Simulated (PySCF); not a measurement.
Isomers of CH6B2O. Gas-phase values, no solvent. One relaxed conformer stands for each flexible species; it need not be the lowest. Strings in code marks are SMILES. All members: neutral, multiplicity 1. Level: PBE-D3(BJ)/def2-TZVP // B3LYP-D3(BJ)/def2-TZVP (PySCF). Delta-SCF ions had no search for a lower state.  The removal energy is E(N − 1 electrons) − E(N electrons) at the parent's geometry; ε(HOMO) is measured against the vacuum level.

```csv
species,−ε(HOMO) (eV),vertical ionisation energy (Delta-SCF) (eV)
`BBCO`,6.07,9.62
"`CBBO` (C–B–B–O torsion -95°, B–B–O–H torsion 0°)",6.10,9.43
"`BBOC` (H–B–B–O torsion 93°, B–B–O–C torsion 0°)",6.36,9.74
"`BB(C)O` (H–B–B–O torsion -93°, C–B–O–H torsion 1°)",6.44,9.76
`BC(B)O`,6.51,withheld
`BCOB`,7.09,10.40
```

Question: Fit vertical ionisation energy (Delta-SCF) = a + b·x to the 5 complete rows by least squares, with x = −ε(HOMO) in eV. Give a, b and the rms residual, and predict the withheld value.

Answer: Means of the 5 rows: x̄ = 6.412, ȳ = 9.79 eV. Σ(x − x̄)² = 0.67748 and Σ(x − x̄)(y − ȳ) = 0.5858, so b = 0.865 and a = ȳ − b·x̄ = 4.244 eV. The rms residual is 0.074 eV. At x = 6.51 the line gives 9.88 eV. The run for `BC(B)O` gave 10.27 eV, so the line is off by 0.39 eV, more than twice the rms residual.

Codes: PySCF.
